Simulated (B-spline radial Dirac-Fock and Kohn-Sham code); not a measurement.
# X-ray scattering factor of At³¹⁺

System: astatine as At³¹⁺, configuration [Kr] 4d10 4f8.

The run's input, task.json:

```json
{"items": [{
  "Z": 85,
  "q": 31,
  "cfg": [[1, 0, 2], [2, 0, 2], [2, 1, 6], [3, 0, 2], [3, 1, 6], [3, 2, 10], [4, 0, 2], [4, 1, 6], [4, 2, 10], [4, 3, 8]],
  "A": 210,
  "rrms": 5.5391,
  "do": ["scatter"],
  "s": [0.0, 0.05, 0.1, 0.15, 0.2, 0.25, 0.3, 0.35, 0.4, 0.45, 0.5, 0.6, 0.7, 0.8, 0.9, 1.0, 1.1, 1.2, 1.4, 1.6, 1.8, 2.0, 2.5, 3.0, 3.5, 4.0, 5.0, 6.0],
  "pz": [0, 0.1, 0.2, 0.3, 0.4, 0.5, 0.6, 0.8, 1.0, 1.2, 1.4, 1.6, 1.8, 2.0, 2.5, 3.0, 4.0, 5.0, 7.0, 10.0, 15.0, 20.0, 30.0, 40.0, 60.0, 100.0],
  "hv_scatter": [1000, 8047.8, 17479.3, 20000, 30000, 50000, 100000, 200000]
}]}
```

Run with: `python xray_run.py task.json out`

Method: Dirac-Fock densities. Computed with a radial atomic solver. f₀ is the Fourier transform of the spherical electron density, S the Waller-Hartree incoherent function, and s = sin θ/λ. The electron scattering factor follows from the Mott-Bethe formula f_e = 0.023934 Å⁻¹·(Z − f₀)/s².

| s (Å⁻¹) | f₀ | S | f_e (Å) |
| --- | --- | --- | --- |
| 0 | 54.000 | 0.000 | – |
| 0.05 | 53.914 | 0.063 | 297.606 |
| 0.1 | 53.657 | 0.252 | 75.017 |
| 0.15 | 53.232 | 0.562 | 33.793 |
| 0.2 | 52.646 | 0.987 | 19.359 |
| 0.25 | 51.907 | 1.519 | 12.673 |
| 0.3 | 51.025 | 2.148 | 9.035 |
| 0.35 | 50.013 | 2.862 | 6.836 |
| 0.4 | 48.883 | 3.649 | 5.403 |
| 0.45 | 47.650 | 4.497 | 4.415 |
| 0.5 | 46.329 | 5.393 | 3.702 |
| 0.6 | 43.490 | 7.282 | 2.760 |
| 0.7 | 40.489 | 9.231 | 2.174 |
| 0.8 | 37.448 | 11.172 | 1.778 |
| 0.9 | 34.469 | 13.059 | 1.493 |
| 1 | 31.637 | 14.868 | 1.277 |
| 1.1 | 29.013 | 16.586 | 1.107 |
| 1.2 | 26.637 | 18.214 | 0.970 |
| 1.4 | 22.686 | 21.224 | 0.761 |
| 1.6 | 19.745 | 23.957 | 0.610 |
| 1.8 | 17.618 | 26.454 | 0.498 |
| 2 | 16.060 | 28.729 | 0.413 |
| 2.5 | 13.356 | 33.457 | 0.274 |
| 3 | 11.127 | 36.965 | 0.196 |
| 3.5 | 9.109 | 39.596 | 0.148 |
| 4 | 7.482 | 41.657 | 0.116 |
| 5 | 5.541 | 44.726 | 0.076 |
| 6 | 4.632 | 46.899 | 0.053 |

f₀ starts at the number of electrons, 54, and has fallen to half at s ≈ 1.18 Å⁻¹. The sum of ⟨r²⟩ over the electrons is 4.682 bohr². For an ion f_e diverges as s goes to zero, because of the net charge.
